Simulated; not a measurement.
The numbers below are computed, except where a source is named.
Species: Cm25+. Configuration: [Xe] 4f14 5d3.

Code: a radial shooting solver on a logarithmic mesh with Libxc functionals. Model: non-relativistic Kohn-Sham, TPSS, spin-polarised, spherical densities, point nucleus; open shells are filled with parallel spins first (spin-orbit coupling, left out, can overturn this in heavy ions); meta-GGA in the generalised Kohn-Sham scheme; relativity is left out, which matters for an element this heavy.

Energy parts (Ry):
part                        energy
total                  -56316.7585
kinetic                 56307.9959
electron-nucleus      -130254.8567
Hartree                 18511.8166
exchange-correlation     -881.7143

Orbitals (lengths in bohr, moments of r in powers of bohr; <r^-3> diverges for s and p1/2):
| orbital | occ. | eigenvalue (Ry) | <r^-3> |
|---|---|---|---|
| 1s down | 1 | -8116.919 | - |
| 1s up | 1 | -8116.918 | - |
| 2s up | 1 | -1458.300 | - |
| 2s down | 1 | -1458.221 | - |
| 2p up | 3 | -1414.136 | 32130 |
| 2p down | 3 | -1414.078 | 32130 |
| 3s up | 1 | -406.6767 | - |
| 3s down | 1 | -406.6492 | - |
| 3p up | 3 | -384.9713 | 7355 |
| 3p down | 3 | -384.9426 | 7355 |
| 3d up | 5 | -344.6294 | 1345 |
| 3d down | 5 | -344.5748 | 1345 |
| 4s up | 1 | -137.7246 | - |
| 4s down | 1 | -137.6913 | - |
| 4p up | 3 | -127.5192 | 1964 |
| 4p down | 3 | -127.4756 | 1963 |
| 4d up | 5 | -108.5309 | 333.1 |
| 4d down | 5 | -108.4644 | 333.1 |
| 4f up | 7 | -82.20287 | 88.73 |
| 4f down | 7 | -82.12604 | 88.80 |
| 5s up | 1 | -61.58340 | - |
| 5s down | 1 | -61.17491 | - |
| 5p up | 3 | -57.21861 | 581.9 |
| 5p down | 3 | -56.80869 | 584.3 |
| 5d up | 3 | -49.34200 | 92.91 |
| 5d down | 0 | -48.93815 | 93.07 |

The highest occupied level is 5d up at -671.33 eV. The electron density at the nucleus is 6.397e+05 e/bohr^3.

The run behind this took 0.2 s of wall time on one thread (processor not recorded).
